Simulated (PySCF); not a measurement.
Highest harmonic wavenumber (cm⁻¹) of eight silicon and germanium compounds: PBE-D3(BJ) beside PBE0-D3(BJ), computed with PySCF for isolated molecules in the bases named; differences from unrounded values. The eight are the first of their class met in an unordered collection, after screening for sound electronic states; none was chosen by its value. Each level has its own optimised geometry.

| molecule | basis | PBE0-D3(BJ) | PBE-D3(BJ) | difference |
|---|---|---|---|---|
| CH6ClFSi2, SMILES [SiH3]C[Si@@H](Cl)F | def2-SVP | 3137 | 3051 | -86 |
| Si(H)(F)2(Et) (C₂H₆F₂Si), SMILES F[SiH](F)CC | def2-SVP | 3158 | 3067 | -90 |
| Cl2H6Si3, SMILES Cl[Si]([SiH3])(Cl)[SiH3] | def2-SVP | 2249 | 2181 | -67 |
| C₂H₇FSi₃, SMILES F[SiH2]C#C[SiH2][SiH3] | def2-SVP | 2283 | 2204 | -79 |
| Si(H)(Et)(OH)2 (C2H8O2Si), SMILES CC[SiH](O)O | def2-SVP | 3952 | 3780 | -172 |
| Si(CCH)(Cl)2(Me) (C₃H₄Cl₂Si), SMILES C#C[Si](C)(Cl)Cl | def2-SVP | 3473 | 3389 | -84 |
| CH₄ClFOSi₂, SMILES O=C([SiH2]F)[SiH2]Cl | def2-SVP | 2281 | 2199 | -82 |
| C2H10FNSi2, SMILES N[Si@H]([SiH2]CC)F | def2-SVP | 3708 | 3582 | -126 |

PBE-D3(BJ) lies below PBE0-D3(BJ) in 8 and above it in 0 of the eight; the mean signed difference is -98 and the largest -172 cm⁻¹.
